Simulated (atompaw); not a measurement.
# Scattering properties, PAW (atompaw) potential for In (Z = 49)

In, PAW, made with atompaw 4.2.0.5 (PBE, scalar-relativistic). Core [Kr], reference 4d10 5s2 5p1. Waves: 5s (bound): rc 2.40 bohr; 5s channel at 0.9 Ry: rc 2.40 bohr; 5p (bound): rc 3.00 bohr; 5p channel at 2.5 Ry: rc 3.00 bohr; 4d (bound): rc 1.70 bohr; 4d channel at -0.85 Ry: rc 1.70 bohr. Local part: bessel scheme, radius 2.70 bohr. Core correction: smooth core density matched at 1.26 bohr. Augmentation charge: sinc compensation charge, radius 2.95 bohr; PAW radius 3.00 bohr; waves and projectors: custom rrkj gramschmidtortho.

The phase is arctan(r·u′/u) with u = r·R(r), unwrapped; energies in Ry, scanned from -3 to 5 Ry. A pole is an energy at which the radial function vanishes at the test radius. The pseudo phase is shifted by a multiple of π to meet the all-electron one at the reference energy, and phase errors are pseudo minus all-electron; the curves can meet again beyond the range given. Levels narrower than the energy grid can be missing from the lists of poles.

For each channel, where are the poles, and over which energies does the pseudopotential scatter like the atom?

| channel | radius (bohr) | reference energy (Ry) | poles, all-electron | poles, pseudo | unbroken range about the reference energy with phases within 0.05 rad | phase error 1 Ry above the reference energy (rad) |
| --- | --- | --- | --- | --- | --- | --- |
| s | 3.00 | -0.60 | 0.23 | 0.23 | the whole range | -0.000 |
| p | 3.00 | -0.19 | 1.23 | 1.23 | below 3.6 | -0.001 |
| d | 3.00 | -1.37 | -1.32, 3.06 | -1.32, 3.19 | below 4.6 | +0.000 |

Phases in the p channel:

```tsv
E (Ry)	all-electron	pseudo
-3.00	1.359	1.358
-2.76	1.348	1.347
-2.52	1.335	1.333
-2.28	1.319	1.318
-2.04	1.299	1.298
-1.80	1.275	1.274
-1.56	1.243	1.242
-1.32	1.199	1.198
-1.08	1.135	1.134
-0.84	1.032	1.031
-0.60	0.841	0.840
-0.36	0.423	0.423
-0.12	-0.367	-0.368
0.12	-0.981	-0.982
0.36	-1.259	-1.260
0.60	-1.399	-1.400
0.84	-1.484	-1.484
1.08	-1.542	-1.542
1.32	-1.587	-1.587
1.56	-1.624	-1.625
1.80	-1.659	-1.659
2.04	-1.693	-1.693
2.28	-1.729	-1.729
2.52	-1.770	-1.770
2.76	-1.822	-1.822
3.00	-1.892	-1.893
3.24	-1.996	-2.002
3.48	-2.176	-2.197
3.72	-2.530	-2.609
3.96	-3.193	-3.373
4.20	-3.836	-3.987
4.44	-4.171	-4.274
4.68	-4.341	-4.419
4.92	-4.440	-4.505
```

Timing: the atompaw run behind this took 2.8 s of wall time on one thread (processor not recorded).
